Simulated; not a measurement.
C2H8O2Si (`C[SiH2]C(O)O`) at its PBE0-D4/def2-TZVP geometry, where that method's forces vanish. Total charge 0; spin multiplicity 1.

```xyz
13

C    -0.2642    1.9517    0.1143
Si   -0.4406    0.2186    0.7867
C     0.0611   -1.0365   -0.5633
O    -0.2224   -2.3264   -0.0911
O     1.4205   -0.8928   -0.9201
H    -0.4520    2.6958    0.8914
H     0.7448    2.1072   -0.2738
H    -0.9719    2.1283   -0.6993
H    -1.8305   -0.0396    1.2487
H     0.5032   -0.0013    1.9211
H    -0.4769   -0.8347   -1.4996
H    -0.0184   -2.9554   -0.7922
H     1.9473   -1.0151   -0.1228
```

What forces (eV/Å) does PBE-D4/def2-TZVPP give on these atoms? (An estimate is asked.)

The calculation gave: 
```
C1  -0.006 -0.024  0.018
Si2 -0.049  0.010  0.049
C3  -0.207  0.194  0.037
O4  -0.272 -0.236  0.584
O5   0.327  0.178 -0.602
H6  -0.034  0.148  0.140
H7   0.189  0.033 -0.075
H8  -0.132  0.040 -0.154
H9  -0.153 -0.019  0.064
H10  0.097 -0.031  0.117
H11 -0.113  0.081 -0.227
H12  0.094 -0.322 -0.358
H13  0.257 -0.053  0.407
```

Wall-clock times of runs on this molecule (13 atoms): PBE-D4/def2-TZVPP single point, 1.9 s; PBE0-D4/def2-TZVPP single point, 2.5 s; PBE0-D4/def2-TZVP relaxation, 22 s. They ran on 4 threads of Intel Xeon Platinum 8488C. The hosts were shared, and the program was a development build.
